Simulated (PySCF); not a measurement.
Delta-SCF ions had no search for a lower state. Excitations are Tamm–Dancoff values on a coarser integration grid. The basis has no diffuse functions, so Rydberg states are missing or too high.

C8H6O2S2, SMILES `s1c(C2=CC=CS2(=O)=O)ccc1` (S–C–C–S torsion 180°) (charge 0, multiplicity 1)

The numbers are results of PBE-D3(BJ)/def2-TZVP // PBE0-D3(BJ)/def2-SVP (PySCF 2.14.0), not measurements.

* **HOMO**: -5.62 eV
* **dipole moment**: 3.56 D
* **HOMO–LUMO gap**: 2.25 eV
* **LUMO**: -3.37 eV
* **S1 excitation (TDA)**: 3.28 eV
* **S1 oscillator strength**: 0.321
* **brightest of the four lowest singlets (TDA)**: 3.28 eV
* **T1 excitation (TDA)**: 1.89 eV
* **S1–T1 gap (TDA)**: 1.39 eV
* **vertical ionisation energy (Delta-SCF)**: 7.92 eV
* **adiabatic ionisation energy (no zero-point term)**: 7.76 eV
* **hole reorganisation energy (four-point)**: 0.316 eV
* **total energy**: -1254.5848 Ha
* **cost**: about 20 core-minutes (a rough figure)

```xyz
18

O     -1.4001     1.5586     1.5718
S     -1.5889     0.2183     1.0291
O     -1.5258    -0.9338     1.9209
C     -3.0304     0.1467    -0.0006
C     -2.6590    -0.0504    -1.2741
C     -1.2144    -0.1544    -1.4973
C     -0.4705    -0.0350    -0.3764
C      0.9364    -0.0703    -0.1226
C      1.5664     0.0692     1.1023
C      2.9755    -0.0150     1.0046
C      3.4021    -0.2166    -0.2845
S      2.0974    -0.3057    -1.3915
H     -4.0220     0.2577     0.4350
H     -3.3690    -0.1304    -2.0996
H     -0.7928    -0.3147    -2.4913
H      1.0166     0.2259     2.0307
H      3.6533     0.0699     1.8542
H      4.4254    -0.3199    -0.6438
```
Charge 0, spin multiplicity 1.
